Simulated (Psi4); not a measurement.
The aim was a calculation of C₂H₄NO (SMILES CC([NH-])=O), charge -1, singlet, geometry from GFN2-xTB (a gas-phase anion, which may not be bound at this level) with Psi4 with CCSD/3-21G.

Input for Psi4:
```
memory 2 GB

molecule {
-1 1
  O     0.44102955    1.19748662    0.47680953
  C     0.16163575    0.06201656    0.02088216
  N     0.95199448   -0.88773121   -0.38661403
  C    -1.33545762   -0.32173137   -0.09676049
  H    -1.85084567    0.40012995   -0.73220856
  H    -1.43095332   -1.31866720   -0.52101978
  H    -1.79883849   -0.29696355    0.89081905
  H     1.93137104   -0.59198498   -0.29049862
units bohr
}

set basis 3-21g

energy('ccsd')
print_variables()
```

What the program printed (banner, timings and long lists left out):

```
   => Loading Basis Set <=

    Name: 3-21G
    Role: ORBITAL
    Keyword: BASIS

         ---------------------------------------------------------
                                   SCF
               by Justin Turney, Rob Parrish, Andy Simmonett
                          and Daniel G. A. Smith
                              RHF Reference
         ---------------------------------------------------------

  ==> Geometry <==

    Molecular point group: c1
    Full point group: C1

    Geometry (in Bohr), charge = -1, multiplicity = 1:

       Center              X                  Y                   Z               Mass
    ------------   -----------------  -----------------  -----------------  -----------------
         O            0.387172140613     1.166734506383     0.465708481421    15.994914619570
         C            0.107778340613     0.031264446383     0.009781111421    12.000000000000
         N            0.898137070613    -0.918483323617    -0.397715078579    14.003074004430
         C           -1.389315029387    -0.352483483617    -0.107861538579    12.000000000000
         H           -1.904703079387     0.369377836383    -0.743309608579     1.007825032230
         H           -1.484810729387    -1.349419313617    -0.532120828579     1.007825032230
         H           -1.852695899387    -0.327715663617     0.879718001421     1.007825032230
         H            1.877513630613    -0.622737093617    -0.301599668579     1.007825032230

  Running in c1 symmetry.

  Rotational constants: A =      1.35364  B =      1.15578  C =      0.64446 [cm^-1]
  Rotational constants: A =  40580.99733  B =  34649.37101  C =  19320.40871 [MHz]
  Nuclear repulsion =  213.626979108865186

  Charge       = -1
  Multiplicity = 1
  Electrons    = 32
  Nalpha       = 16
  Nbeta        = 16

  ==> Algorithm <==

  SCF Algorithm Type is PK.
  DIIS enabled.
  MOM disabled.
  Fractional occupation disabled.
  Guess Type is SAD.
  Energy threshold   = 1.00e-08
  Density threshold  = 1.00e-08
  Integral threshold = 1.00e-12

  ==> Primary Basis <==

  Basis Set: 3-21G
    Blend: 3-21G
    Number of shells: 28
    Number of basis functions: 44
    Number of Cartesian functions: 44
    Spherical Harmonics?: false
    Max angular momentum: 1

  ==> Integral Setup <==

  Using in-core PK algorithm.
   Calculation information:
      Number of atoms:                   8
      Number of AO shells:              28
      Number of primitives:             48
[...]
  @RHF Final Energy:  -197.65137176716740
    Total Energy =                       -197.6513717671674044
[...]
    12        -0.335357741971801    4.163e-06    0.015482    0.075844    0.075844    0.109044
    13        -0.335357903066298    1.616e-06    0.015482    0.075845    0.075845    0.109044
    14        -0.335357936851911    5.201e-07    0.015482    0.075845    0.075845    0.109044
    15        -0.335357943049876    2.279e-07    0.015482    0.075846    0.075846    0.109044
    16        -0.335357939728299    9.841e-08    0.015482    0.075846    0.075846    0.109044

    Iterations converged.

    Largest TIA Amplitudes:
             15   2         0.0461497644
             15   0        -0.0390800110
             15   3        -0.0357131344
             14   0        -0.0276319656
             15   4         0.0223372174
             13   1        -0.0112182185
             11   2        -0.0104495865
             12   0        -0.0093823312
             15   5         0.0089180720
             12   3         0.0084548462

    Largest TIjAb Amplitudes:
     15  15   2   2        -0.0292450706
     13  13  14  14        -0.0241405049
     13  13  11  11        -0.0236153252
     15  15   3   3        -0.0202938481
     14  14  12  12        -0.0200244219
      7   7  11  11        -0.0161442856
     15  15   0   0        -0.0151059937
     15  15   7   7        -0.0150155562
     15  15   4   4        -0.0144907640
     10  10  20  20        -0.0144403507

    SCF energy       (wfn)                    = -197.651371767167404
    Reference energy (file100)                = -197.651371767167433

    Opposite-spin MP2 correlation energy      =   -0.233162890216184
    Same-spin MP2 correlation energy          =   -0.089868211817174
    Singles MP2 correlation energy            =   -0.000000000000000
    MP2 correlation energy                    =   -0.323031102033358
      * MP2 total energy                      = -197.974402869200787

    Opposite-spin CCSD correlation energy     =   -0.251907075932947
    Same-spin CCSD correlation energy         =   -0.083450863795352
    Singles CCSD correlation energy           =    0.000000000000000
    CCSD correlation energy                   =   -0.335357939728299
      * CCSD total energy                     = -197.986729706895744

  Variable Map:
  ----------------------------------------------------------------------------
[...]
  Array Variable Map:
  ----------------------------------------------------------------------------
[...]
[...]
```

Task: Why isn't this the intended calculation, and what should change?

Result: Units bohr was typed over coordinates in ångström. The run ends without an error, but with the wrong result: -197.98673 Eh against -206.61042 Eh for the correct input (8.62 Eh). Signs: nuclear repulsion 213.63 Eh in place of 113.05 Eh. Mend: drop the line.
```diff
-units bohr
 }
```
